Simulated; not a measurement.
Reactions of CH$_{9}$BOSi$_{2}$, SMILES `[SiH3]BOC[SiH3]`.

Calculated with an electronic-structure code (gas phase, PBE0-D4/def2-TZVP geometries, no zero-point term in ΔE). CBS: MP2 limit from def2 TZ/QZ plus the TZ coupled-cluster correction, frozen cores. This one scheme is used for every species. DFT in def2-TZVPP. Elements past krypton have def2 core potentials. For Br, Ga, Sn outer-core shells are correlated without core-valence functions, which leaves a few kJ/mol of doubt a bond. Scalar relativity is left out up to krypton. One conformer a species, not always the lowest.

| reaction | ωB97X-V (kcal/mol) | CCSD(T)/CBS(def2) (kcal/mol) |
| --- | --- | --- |
| `[SiH3]BOC[SiH3]` + `C=C[SiH2][SiH3]` → `C=C([SiH3])[SiH2][SiH3]` + `COB[SiH3]` | -6.5 | -6.9 |
| `[SiH3]BOC[SiH3]` + `NN[SiH3]` → `NN([SiH3])[SiH3]` + `BOC[SiH3]` | -18.1 | -19.2 |
| `[SiH3]BOC[SiH3]` + `C=NBC` → `C=NBC[SiH3]` + `COB[SiH3]` | -6.8 | -7.1 |
| `[SiH3]BOC[SiH3]` + `[SiH3][GaH][SH]` → `[SiH3][S][GaH][SiH3]` + `BOC[SiH3]` | -19.4 | -20.5 |
| `[SiH3]BOC[SiH3]` + `BS` → `[SiH3]CBS` + `OB[SiH3]` | -28.9 | -30.3 |
| `[SiH3]BOC[SiH3]` + `C[Si](O)(O)Br` → `C[Si](O)(Br)O[SiH3]` + `BOC[SiH3]` | -30.5 | -31.3 |
| `[SiH3]BOC[SiH3]` + `[NH2][SnH2][OH]` → `[OH][SnH2][NH][SiH3]` + `COB[SiH3]` | -20.7 | -21.3 |
| `[SiH3]BOC[SiH3]` + `CCBO` → `CCBO[SiH3]` + `COB[SiH3]` | -25.5 | -25.8 |
| `[SiH3]BOC[SiH3]` + H₂ → `COB[SiH3]` + SiH₄ | -11.2 | -10.4 |
| `[SiH3]BOC[SiH3]` + `OC1[SiH2]S1` → `[SiH3]OC1[SiH2]S1` + `COB[SiH3]` | -24.4 | -24.8 |

Largest T1 diagnostic: 0.015, for `BS`.

Wall-clock times of runs on species here (2 to 15 atoms): PBE0-D4/def2-TZVPP single point (24 runs), 0.05 to 14 s each on 2 to 4 threads, plus one NVIDIA H100 GPU for 2 of the runs; PBE0-D4/def2-TZVP vibrational analysis (19 runs), 0.15 s to 4 min each on 2 to 4 threads, plus one NVIDIA H100 GPU for one of the runs. They ran on various AMD EPYC, Arm Neoverse and Intel Xeon processors (where recorded). Some hosts and some GPUs were shared, and the program was a development build.
